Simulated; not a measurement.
Fr15+, configuration [Xe] 4f14 5d4.

All-electron calculation, scalar-relativistic Kohn-Sham, r2SCAN, spin-polarised, spherical densities, finite nucleus; open shells are filled with parallel spins first (spin-orbit coupling, left out, can overturn this in heavy ions); meta-GGA in the generalised Kohn-Sham scheme; Fermi nuclear charge, rms radius 5.6951 fm. Program: a radial shooting solver on a logarithmic mesh with Libxc functionals.

Energy parts (Ry):
part                        energy
total                  -48359.1067
kinetic                 55652.3694
electron-nucleus      -119932.3599
Hartree                 16756.6897
exchange-correlation     -835.8058

Orbitals (lengths in bohr, moments of r in powers of bohr; <r^-3> diverges for s and p1/2):
orbital	occ.	eigenvalue (Ry)	<r^-3>
1s up	1	-7476.195	-
1s down	1	-7476.196	-
2s up	1	-1387.612	-
2s down	1	-1387.521	-
2p up	3	-1176.496	37610
2p down	3	-1176.422	37610
3s up	1	-358.9975	-
3s down	1	-358.9805	-
3p up	3	-299.2560	8953
3p down	3	-299.2322	8953
3d up	5	-242.7669	1040
3d down	5	-242.7089	1040
4s up	1	-103.0327	-
4s down	1	-102.9633	-
4p up	3	-83.35714	2287
4p down	3	-83.29833	2283
4d up	5	-61.92391	239.8
4d down	5	-61.84861	239.6
4f up	7	-38.69842	51.85
4f down	7	-38.60568	51.98
5s up	1	-36.30109	-
5s down	1	-35.90170	-
5p up	3	-30.14694	543.5
5p down	3	-29.67256	554.3
5d up	4	-22.98132	51.39
5d down	0	-22.44025	52.39

The highest occupied level is 5d up at -312.68 eV. The electron density at the nucleus is 4.457e+06 e/bohr^3 (large components only).

Time and hardware: the calculation behind this took 0.26 s of wall time on one thread (processor not recorded).
